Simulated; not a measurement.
Geometry optimisation, DFT r2SCAN, scalar-relativistic, plane waves, PAW.

The input (input.yaml):

```yaml
crystal:
  lattice:
    - [7.398, 0.0, 0.0]
    - [-3.699, 6.406856, 0.0]
    - [0.0, 0.0, 15.0]
  atoms:
    - { symbol: C, position: [0.0, 0.0, 0.06666667] }
    - { symbol: C, position: [0.22222222, 0.11111111, 0.06666667] }
    - { symbol: C, position: [0.0, 0.33333333, 0.06666667] }
    - { symbol: C, position: [0.22222222, 0.44444444, 0.06666667] }
    - { symbol: C, position: [0.0, 0.66666666, 0.06666667] }
    - { symbol: C, position: [0.22222222, 0.77777777, 0.06666667] }
    - { symbol: C, position: [0.33333333, 0.0, 0.06666667] }
    - { symbol: C, position: [0.55555556, 0.11111111, 0.06666667] }
    - { symbol: C, position: [0.33333333, 0.33333333, 0.06666667] }
    - { symbol: C, position: [0.55555555, 0.44444444, 0.06666667] }
    - { symbol: C, position: [0.33333333, 0.66666666, 0.06666667] }
    - { symbol: C, position: [0.55555555, 0.77777777, 0.06666667] }
    - { symbol: C, position: [0.66666667, 0.0, 0.06666667] }
    - { symbol: C, position: [0.88888889, 0.11111111, 0.06666667] }
    - { symbol: C, position: [0.66666667, 0.33333333, 0.06666667] }
    - { symbol: C, position: [0.88888889, 0.44444444, 0.06666667] }
    - { symbol: C, position: [0.66666666, 0.66666666, 0.06666667] }
    - { symbol: C, position: [0.88888889, 0.77777777, 0.06666667] }
    - { symbol: Ti, position: [0.0, 0.33333333, 0.228] }
    - { symbol: Cl, position: [0.44444444, 0.55555555, 0.142] }
    - { symbol: Cl, position: [-0.31639524, 0.13913152, 0.28950733] }
    - { symbol: Cl, position: [0.19425665, 0.21120375, 0.28950733] }
    - { symbol: Cl, position: [0.0, 0.33333333, 0.386] }
basis:
  ecutwfc: 500.0
kpoints:
  mp_grid: { grid: [2, 2, 1] }
hamiltonian:
  xc: r2scan
  pseudopotentials: { kind: paw, paw: { folder: soft_1 } }
scf:
  occupations: { method: fermi_dirac, width: 0.05 }
  lower_state_search: "off"
relax:
  f_tol: 0.03
  max_steps: 60
  adjacent_minimum: "off"
output:
  write_density: true
  write_potential: true
  elf: true
  volumetric_format: npy
```

Command:

```bash
$ dft run input.yaml --threads 4 --pin off --max-ram 10240MiB --backend cpu --events-out ev --progress --plain --runs-dir out
```

Where does it end, and by what steps?

The run converged. The force dipped under the threshold on the way, but the program's further checks kept it going. Limits of this set-up: coarse k mesh, slab without dipole correction, no dispersion correction for a molecule that may bind weakly, a typed lattice constant that wasn't relaxed here. After 32 steps the energy has fallen by 23.137 eV; Cl20 moved furthest, 2.81 Å. The start is strongly strained (largest force component 23 eV/Å), so its close contacts needn't be bonds. Parted: C3–Ti19 (2.42 → 4.23 Å), C4–Cl20 (1.82 → 3.78 Å), C9–Cl20 (1.82 → 4.43 Å), C10–Cl20 (1.82 → 4.84 Å), C11–Cl20 (1.82 → 3.57 Å), C12–Cl20 (1.82 → 4.06 Å).

| step | energy less start (eV) | largest force component (eV/Å) | accepted |
| --- | --- | --- | --- |
| 0 | 0.0000 | 23.179 | yes |
| 2 | -10.8365 | 16.538 | yes |
| 4 | -16.3674 | 6.520 | yes |
| 6 | -19.2143 | 2.693 | yes |
| 8 | -21.4175 | 1.294 | yes |
| 10 | -22.4172 | 0.616 | yes |
| 12 | -22.9122 | 0.238 | yes |
| 14 | -23.0869 | 0.145 | yes |
| 16 | -23.1214 | 0.123 | yes |
| 18 | -23.1315 | 0.055 | yes |
| 20 | -23.1326 | 0.046 | yes |
| 22 | -23.1331 | 0.023 | yes |
| 24 | -23.1336 | 0.038 | yes |
| 26 | -23.1345 | 0.045 | yes |
| 28 | -23.1359 | 0.106 | yes |
| 30 | -23.1364 | 0.028 | yes |
| 32 | -23.1366 | 0.021 | yes |

```xyz
23
Lattice="7.3980 0.0000 0.0000 -3.6990 6.4069 0.0000 0.0000 0.0000 15.0000" Properties=species:S:1:pos:R:3
C 0.070 -0.012 0.730
C 1.300 0.698 0.730
C -1.155 2.116 0.736
C 0.070 2.823 0.733
C -2.398 4.248 0.734
C -1.154 4.967 0.731
C 2.545 -0.020 0.731
C 3.769 0.687 0.732
C 1.301 2.113 0.733
C 2.545 2.831 0.735
C 0.070 4.259 0.731
C 1.301 4.970 0.734
C 5.000 -0.023 0.734
C 6.243 0.695 0.734
C 3.769 2.124 0.733
C 4.999 2.834 0.735
C 2.544 4.252 0.736
C 3.769 4.959 0.734
Ti -0.948 2.081 4.963
Cl -0.538 4.100 4.242
Cl -2.893 1.416 4.233
Cl 0.605 0.725 4.249
Cl -0.956 2.080 7.143
```

Whether the end is a true minimum wasn't checked by a vibrational analysis.

The run took 7.8 min on 4 threads of AMD EPYC 7B13 (Zen 3) (shared host), peak memory 2.9 GiB.
